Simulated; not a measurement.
Isoelectronic series with 30 electrons, each ion in its NIST ground configuration. All-electron calculation, scalar-relativistic Kohn-Sham, SCAN, spin-polarised, spherical densities, finite nucleus; meta-GGA in the generalised Kohn-Sham scheme; Fermi nuclear charge, rms radius of each element as measured or else 0.836 A^(1/3) + 0.57 fm. Program: a radial shooting solver on a logarithmic mesh with Libxc functionals. Total energies (hartree) and orbital eigenvalues (eV):

[
 {"ion": "Rn56+", "configuration": "[Ar] 3d10 4s2", "E (hartree)": "-21033.5154", "4s": "-3685.872", "3d": "-5976.140", "3p": "-6696.604"},
 {"ion": "Ac59+", "configuration": "[Ar] 3d10 4s2", "E (hartree)": "-22799.6759", "4s": "-4080.650", "3d": "-6572.581", "3p": "-7360.100"},
 {"ion": "U62+", "configuration": "[Ar] 3d10 4s2", "E (hartree)": "-24659.1652", "4s": "-4500.562", "3d": "-7197.769", "3p": "-8058.323"},
 {"ion": "Am65+", "configuration": "[Ar] 3d10 4s2", "E (hartree)": "-26617.9907", "4s": "-4947.132", "3d": "-7851.827", "3p": "-8791.931"},
 {"ion": "Cf68+", "configuration": "[Ar] 3d10 4s2", "E (hartree)": "-28681.9822", "4s": "-5421.962", "3d": "-8534.893", "3p": "-9561.639"},
 {"ion": "Md71+", "configuration": "[Ar] 3d10 4s2", "E (hartree)": "-30855.9286", "4s": "-5926.555", "3d": "-9247.137", "3p": "-10368.20"},
 {"ion": "Rf74+", "configuration": "[Ar] 3d10 4s2", "E (hartree)": "-33147.4485", "4s": "-6463.000", "3d": "-9988.705", "3p": "-11212.42"},
 {"ion": "Bh77+", "configuration": "[Ar] 3d10 4s2", "E (hartree)": "-35565.5816", "4s": "-7033.769", "3d": "-10759.74", "3p": "-12095.12"},
 {"ion": "Ds80+", "configuration": "[Ar] 3d10 4s2", "E (hartree)": "-38118.1234", "4s": "-7641.196", "3d": "-11560.43", "3p": "-13017.23"}
]

Time and hardware: 9 timed runs behind this needed 0.28 to 2 s of wall time each (median 0.37 s), on one thread (processor not recorded).
